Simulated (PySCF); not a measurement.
## Ionisation energy of Fr⁴⁸⁺ by level of theory

Fr⁴⁸⁺ [Kr] 4d3 [4d3/2^3, M_J = 3/2] → Fr⁴⁹⁺ [Kr] 4d2 [4d3/2^2, M_J = 2], as a difference of total energies. Computed with PySCF 2.14 in an uncontracted even-tempered set (16 s from 6.8 bohr⁻², ratio 2.8; 14 p from 8.9 bohr⁻², ratio 2.8; 9 d from 8.9 bohr⁻², ratio 2.8; 3 f from 33 bohr⁻², ratio 3), with the two-component X2C-1e Hamiltonian. Correlated levels: [Ar] 3d10 frozen; the 90 highest virtual spinors dropped. "Screened" scales the spin-orbit matrix elements by Boettger's factors to mimic the two-electron term; Breit and QED terms are absent.

| method | ionisation energy (eV) |
| --- | --- |
| GHF (spin-free) | 2613.3 |
| GMP2 (spin-free) | 2613.2 |
| GHF (screened spin-orbit) | 2633.4 |
| GMP2 (screened spin-orbit) | 2633.9 |

Breit and QED terms and the two-electron picture change are absent.

The spin-free rows relax to the high-spin LS determinant and lack the spin-orbit shift.

The labels give the starting determinants; with spin-orbit coupling the two ends relaxed to ⟨J²⟩ = 3.76, ⟨L²⟩ = 7.66, ⟨S²⟩ = 2.17 and ⟨J²⟩ = 6.01, ⟨L²⟩ = 10.19, ⟨S²⟩ = 1.64.

For comparison: 2631 ± 4 eV (theoretical estimate listed by NIST; NIST Atomic Spectra Database, ionization energies).
